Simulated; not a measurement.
Start from `C[Se][Ga]([F])[F]` and change one atom or group to get `[F][Ga]([F])[O][SiH3]`.

PBE0-D4/def2-TZVP geometries, multiplicity 1. Each molecule was computed in one conformer, which needn't be the lowest.

Scalar relativity is left out up to krypton. Spin–orbit coupling is left out; it splits and shifts lone-pair levels of the heavy atoms by tenths of an eV.

```
                                                                                  property  `C[Se][Ga]([F])[F]`
                                                   HOMO–LUMO gap (ωB97M-V/def2-TZVPP) / eV                10.03
                                                       HOMO energy (B3LYP/def2-TZVPP) / eV                -7.34
                                                         HOMO energy (PBE/def2-TZVPP) / eV                -6.40
                                                       HOMO–LUMO gap (PBE/def2-TZVPP) / eV                 3.95
ideal-gas entropy at 298 K and 1 bar (rigid rotor, harmonic PBE0-D4/def2-TZVP) / J/(mol·K)                  398
                                                         LUMO energy (PBE/def2-TZVPP) / eV                -2.44
```

(1) What does the change do to each property? (Estimate.)

## Answers

(1) Computed: 
```tsv
property	`[F][Ga]([F])[O][SiH3]`	shift
HOMO–LUMO gap (ωB97M-V/def2-TZVPP) / eV	11.48	1.45
HOMO energy (B3LYP/def2-TZVPP) / eV	-9.06	-1.72
HOMO energy (PBE/def2-TZVPP) / eV	-7.81	-1.41
HOMO–LUMO gap (PBE/def2-TZVPP) / eV	4.86	0.91
ideal-gas entropy at 298 K and 1 bar (rigid rotor, harmonic PBE0-D4/def2-TZVP) / J/(mol·K)	388	-10
LUMO energy (PBE/def2-TZVPP) / eV	-2.96	-0.52
```

With PBE0 the HOMO falls by 1.69 eV and the LUMO falls by 0.43 eV, so the gap widens by about 1.26 eV. PBE moves the HOMO by -1.41 eV and ωB97M-V by -1.85 eV. Modes under 60 cm⁻¹, often nearly free rotors, make the harmonic entropy too high.

B3LYP here is the variant with VWN-RPA as its local correlation; programs differ in this.

Positive LUMOs are unbound, so they and the gaps depend on the basis.

Wall-clock times of runs on species here (8 atoms): PBE0-D4/def2-TZVPP single point (2 runs), 2.6 to 4.6 s each; B97M-V/def2-TZVPP single point (2 runs), 7.5 to 13 s each; wB97M-V/def2-TZVPP single point (2 runs), 9.5 to 16 s each; PBE0-D4/def2-TZVP relaxation (2 runs), 26 to 43 s each; PBE0-D4/def2-TZVP vibrational analysis (2 runs), 96 s to 3 min each. They ran on 4 threads of Arm Neoverse V1 or Arm Neoverse V2. The hosts were shared, so the times are rough. The program was a development build.
